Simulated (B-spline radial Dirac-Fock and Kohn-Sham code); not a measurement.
Th³⁺: non-radiative channels of the 3d5/2 vacancy

System: Th³⁺, configuration [Rn] 5f1.

Model: one-electron (LDA, Dirac) transition rates at Dirac-Fock energies. Program: a radial finite-basis atomic code. Kinetic energies are configuration averages from the vacuum level; the two-hole energies are estimated from single-hole states.

```
transition  kinetic energy (eV)  width (meV)  share (%)
   M5-N1N5               1251.8          111        3.3
   M5-N2N5               1409.0          113        3.4
   M5-N1N7               1595.7         57.6        1.7
   M5-N3N5               1617.5          165        4.9
   M5-N2N7               1753.8         34.2        1.0
   M5-N4N5               1868.7          237        7.1
   M5-N5N5               1907.4          261        7.8
   M5-N4N7               2213.9          141        4.2
   M5-N5N6               2242.8          218        6.5
   M5-N5N7               2254.4          353       10.6
   M5-N5O3               2412.7         37.1        1.1
   M5-N5O4               2509.1         42.0        1.3
   M5-N5O5               2516.7         79.0        2.4
   M5-N6N7               2587.4          609       18.2
   M5-N7N7               2597.7          416       12.5
   M5-N7O5               2862.2         49.6        1.5
```

The listed channels hold 88 % of the non-radiative rate. Summed by principal shells, of 3.34 eV in all: MNN 85.2 %, MNO 13.3 %, MNP 0.7 %, MOO 0.7 %.

Values without a named source are computed, but for edge energies of neutral atoms, which are taken from tables.
